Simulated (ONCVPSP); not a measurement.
Po: excitation energies, all-electron against ONCV

* Element: Po
* Generator: ONCVPSP 4.0.1
* Type: optimised norm-conserving Vanderbilt (ONCV)
* Functional: PBE
* Relativity: scalar-relativistic
* Frozen core: [Xe] 4f14
* Valence charge: 16
* Reference configuration: 5d10 6s2 6p1 (charge +3)
* Partial waves: 6s: rc 1.85 bohr, ncon 4, nbas 7, qcut 3.3 1/bohr, 1 projector; 6p: rc 1.70 bohr, ncon 3, nbas 7, qcut 4.9 1/bohr, local; 5d: rc 1.75 bohr, ncon 4, nbas 9, qcut 9.8 1/bohr, 2 projectors, debl 3.6 Ha
* Local potential: the p channel
* Core correction: none

Energies are relative to the spin-unpolarised reference configuration 5d10 6s2 6p1; without spin polarisation the order of configurations can differ from experiment.

Task: Give the all-electron excitation energy and the error of the potential for: 5d10 6s2 6p4; 5d10 6s2 6p3; 5d10 6s2 6p2; 5d10 6s2 6p3.5.

Result:

| valence configuration | charge | ΔE all-electron (eV) | error AE − PS (meV) |
| --- | --- | --- | --- |
| 5d10 6s2 6p4 | 0 | -51.714 | +85 |
| 5d10 6s2 6p3 | +1 | -42.505 | +56 |
| 5d10 6s2 6p2 | +2 | -25.509 | +24 |
| 5d10 6s2 6p3.5 | +0.5 | -48.028 | +71 |

The ONCVPSP run behind this took 3.4 s on one thread (processor not recorded).
